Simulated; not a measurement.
`[CH3][Ge]([CH3])([CH3])[C]#N` + `BN[SiH2]C` → `BN(C)[SiH2]C` + `[CH3][GeH]([CH3])[C]#N`  (substitution at a C–Ge bond)

Gas-phase electronic energies from the program, PBE0-D4/def2-TZVP geometries. CBS: MP2 limit from def2 TZ/QZ plus the TZ coupled-cluster correction, frozen cores. This one scheme is used for every species. Functionals use def2-TZVPP. For Ge outer-core shells are correlated without core-valence functions, which leaves a few kJ/mol of doubt a bond. Scalar relativity is left out up to krypton. Each species was taken in one conformer, which may not be the lowest.

| level | ΔE (kJ/mol) |
| --- | --- |
| ωB97X-V | 68.8 |
| ωB97M-V | 71.5 |
| revPBE | 71.3 |
| CCSD/def2-SVP | 56.3 |
| CCSD(T)/def2-SVP | 55.0 |
| CCSD/def2-TZVPP | 73.2 |
| SCS-MP2/def2-QZVPP | 72.8 |
| HF/CBS(def2) | 71.3 |

What does CCSD(T)/CBS give? (Estimate.)

The program gave: +72.3 kJ/mol. The listed levels differ from it by -3.5, -0.8, -1.0, -16.0, -17.3, 0.9, 0.5, -1.0 kJ/mol.

Largest T1 diagnostic among the species: 0.012.

At CCSD(T), def2-SVP lies −17.3 kJ/mol from the extrapolated value and def2-TZVPP +0.3 kJ/mol. Leaving LDA and LC-ωPBE aside and taking each functional with its dispersion term where it has one, the values, not all of them listed here, spread over 8.8 kJ/mol, from revPBE-D4 to PBE-QIDH. LDA lies −8.9 kJ/mol from PBE without D4.

CCSD(T)/CBS has its own doubt, a few kJ/mol and more with outer-core shells, so smaller differences from it don't rank the levels.

Wall times of runs on species here (12 to 15 atoms): revPBE-D4/def2-TZVPP single point (4 runs), 2.2 to 7 s each on 2 to 4 threads; PBE0-D4/def2-TZVP vibrational analysis (4 runs), 3.4 to 6 min each on 2 to 4 threads, plus one NVIDIA H100 GPU for one of the runs. The processor was Arm Neoverse V2 (where recorded). Some hosts and some GPUs were shared, and the program was a development build.
